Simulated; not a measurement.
The numbers below are computed, except where a source is named.
Rf V, configuration [Rn] 5f14. Code: a radial shooting solver on a logarithmic mesh with Libxc functionals. Model: scalar-relativistic Kohn-Sham, OLYP, spin-polarised, spherical densities, finite nucleus; Fermi nuclear charge, rms radius 5.95 fm (estimated from 0.836 A^(1/3) + 0.57 fm).

Unscreened Slater integrals over Kohn-Sham orbitals (hartree). They are taken over the spin-up orbitals.

\begin{tabular}{lr}
integral & value \\ \hline
F0(5f,5f) & 0.97957 \\
F2(5f,5f) & 0.48996 \\
F4(5f,5f) & 0.32193 \\
F6(5f,5f) & 0.23723 \\
F0(5f,6p) & 0.73232 \\
F2(5f,6p) & 0.30873 \\
G2(5f,6p) & 0.17966 \\
G4(5f,6p) & 0.13631 \\
F0(5f,6s) & 0.85803 \\
G3(5f,6s) & 0.25075 \\
F0(6p,6p) & 0.63459 \\
F2(6p,6p) & 0.34884 \\
F0(6p,6s) & 0.69660 \\
G1(6p,6s) & 0.42103 \\
F0(6s,6s) & 0.79239 \\
\end{tabular}

Timing: the run behind this took 0.3 s on one thread (processor not recorded).
